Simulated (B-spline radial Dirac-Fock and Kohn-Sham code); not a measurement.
Binding energies of Md⁶⁵⁺

System: the Md⁶⁵⁺ ion in the configuration 1s2 2s2 2p6 3s2 3p6 3d10 4s2 4p6; nuclear rms radius 5.8921 fm (A = 258).

Input file task.json (cfg lists n, l and occupation; rrms is the nuclear radius in fm):

```json
{"items": [{
  "Z": 101,
  "q": 65,
  "cfg": [[1, 0, 2], [2, 0, 2], [2, 1, 6], [3, 0, 2], [3, 1, 6], [3, 2, 10], [4, 0, 2], [4, 1, 6]],
  "A": 258,
  "rrms": 5.8921,
  "do": ["binding"]
}]}
```

Run with: `python xray_run.py task.json out`

Level of theory: Dirac-Fock (average of configuration) total-energy differences with a finite nucleus, the Breit interaction including its frequency dependence, and self-energy and vacuum-polarisation corrections; a radial atomic solver. Correlation energy is missing from these numbers. Energies are counted from the vacuum level.

All terms are in eV, carry their sign (relaxation lowers the binding energy) and add up to the binding energy; ⟨r⟩ is the mean radius of the orbital in the initial state.

```
subshell  −ε (Koopmans)  relaxation    Gaunt  retardation      QED  binding energy  ⟨r⟩ (bohr)
      1s       150735.5      -70.68  -747.37        73.82  -359.05        149632.2       0.012
      2s        32663.8      -26.91   -98.05         8.15   -63.52         32483.4       0.049
   2p1/2        31722.1      -32.96  -159.95        13.47    -8.29         31534.4       0.039
   2p3/2        25545.4      -25.46   -96.27        23.82    -9.06         25438.4       0.050
      3s        11395.9       -6.11   -22.55         2.14   -15.33         11354.1       0.125
   3p1/2        10977.7       -7.22   -35.35         2.59    -2.52         10935.2       0.117
   3p3/2         9454.6       -5.28   -21.23         5.47    -2.71          9430.8       0.136
   3d3/2         8828.8       -7.30   -16.03         1.63     0.90          8808.0       0.117
   3d5/2         8537.2       -6.54   -11.66         1.79     0.22          8521.0       0.122
      4s         5444.9       -0.80    -7.78         0.87    -5.12          5432.1       0.252
   4p1/2         5242.3       -0.96   -11.71         0.97    -0.81          5229.7       0.247
   4p3/2         4724.6       -0.70    -7.18         2.04    -0.94          4717.8       0.274
```

For the deepest level, K (1s), the Breit terms make up -0.450 % of the binding energy, QED -0.240 % and orbital relaxation -0.047 %.

Spin-orbit splittings: 2p 6096.0 eV, 3p 1504.3 eV, 3d 287.0 eV, 4p 511.9 eV.

Going to the tabulated ground configuration of the next ion removes an electron from N3 (4p3/2), computed at 4717.8 eV. NIST lists 4720 ± 30 eV as the ionisation energy of this species (theoretical), +2.20 eV from the computed value, within the stated uncertainty.
